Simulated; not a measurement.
Sn3+, configuration [Kr] 4d10 5s0.75 6s0.25 (fractional occupations, a model configuration). All-electron calculation, Dirac Kohn-Sham, B86b exchange with PBE correlation, spin-unpolarised, spherical densities, finite nucleus; Fermi nuclear charge, rms radius 4.6519 fm. Program: a radial shooting solver on a logarithmic mesh with Libxc functionals.

X-ray form factor f0, the Fourier transform of the density (f0(0) = 47):

sin(theta)/lambda (1/angstrom)  f0 (electrons)
0.05                                    46.429
0.1                                     44.922
0.15                                    42.821
0.2                                     40.347
0.25                                    37.679
0.3                                     34.993
0.4                                     30.070
0.5                                     26.088
0.6                                     23.063
0.8                                     19.067
1                                       16.377
1.25                                    13.498
1.5                                     10.930
2                                        7.377

The calculation behind this took 0.17 s on one thread (processor not recorded).
